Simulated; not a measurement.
Final energies of RuC in kcal/mol relative to the state "triplet", each level at its own relaxed geometry (unnamed code in def2-TZVP with def2 ECPs; open shells unrestricted; singlets unrestricted at PBE, unrestricted at r2SCAN, unrestricted at B3LYP (VWN5), unrestricted at PBE0). An optimiser finds the nearest stationary point, so a lower structure may exist.

A dagger marks a broken-symmetry M_S = 0 solution, which mixes the singlet with higher spin states; where it is the zero, the whole column rests on it.

The multiplicity alone is fixed; the levels may sit in different spatial states of the open shells. CCSD(T) was run as well and is left out as doubtful (T1 = 0.079).

The structure taken as zero, at PBE0/def2-TZVP with def2 ECPs:

```xyz
2

Ru    -0.0058     0.0005    -0.8027
C      0.0058    -0.0005     0.8027
```
Charge 0, spin multiplicity 3.

```json
[
 {"state": "quintet", "ends at PBE0 as": "bonds of the start (C∞v)", "PBE": "47.4", "r2SCAN": "42.2", "B3LYP (VWN5)": "45.5", "PBE0": "43.0"},
 {"state": "septet", "ends at PBE0 as": "bonds of the start (C∞v)", "PBE": "100.9", "r2SCAN": "85.1", "B3LYP (VWN5)": "92.3", "PBE0": "85.8"},
 {"state": "singlet", "ends at PBE0 as": "bonds of the start (C∞v)", "PBE": "0.5†", "r2SCAN": "4.6†", "B3LYP (VWN5)": "2.2†", "PBE0": "2.8†"},
 {"state": "triplet", "ends at PBE0 as": "bonds of the start (C∞v)", "PBE": "0.0", "r2SCAN": "0.0", "B3LYP (VWN5)": "0.0", "PBE0": "0.0"}
]
```

Spin–orbit coupling is left out, which matters for heavy atoms.
singlet at PBE0: With <S²> = 0.55, this M_S = 0 solution mixes singlet and triplet and is not a pure singlet.
